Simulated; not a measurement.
Input (PBE0/def2-TZVPD):

Input:
```yaml
crystal:
  periodic: [false, false, false]
  atoms:
    - {symbol: Ti, position_ang: [-0.00000000, -0.00000000, -0.37574729]}
    - {symbol: N, position_ang: [0.00000000, 0.00000000, 1.18092005]}
basis:
  gaussian:
    orbitals: def2-TZVPD
hamiltonian:
  xc: {name: PBE0}
total_charge: 1
magnetization: {spin_polarized: true, initial_magnetization: 2}
```

Output:

```
Functional definition: PBE0
integrals: 0.02 GiB planned
669 factors; their error is unknown
mean field: 0.27 GiB planned
mean field evaluation 1: about -24568.9215 eV, gradient 6.8e1 eV
mean field evaluation 2: about -24428.5703 eV, gradient 1.7e2 eV
mean field evaluation 4: about -24586.5827 eV, gradient 1.4e1 eV
mean field evaluation 8: about -24587.2076 eV, gradient 1.1e-1 eV
mean field evaluation 16: about -24587.3381 eV, gradient 7.4e-4 eV
mean field -24587.33812591 eV, -903.5680102309 hartree, gradient 1.6e-5 eV, S^2 2.006057; 2 other end points of the search recorded, 0 dependent functions left out
reference -24587.33815734 eV, -903.5680113858 hartree; 15, 13 occupied and 70, 72 virtual orbitals, 669 factors
Total energy: -24587.33815734 eV, -903.5680113858 hartree
```

This state (charge 1, triplet) is run at the relaxed geometry of the species with charge 0 and multiplicity 2.
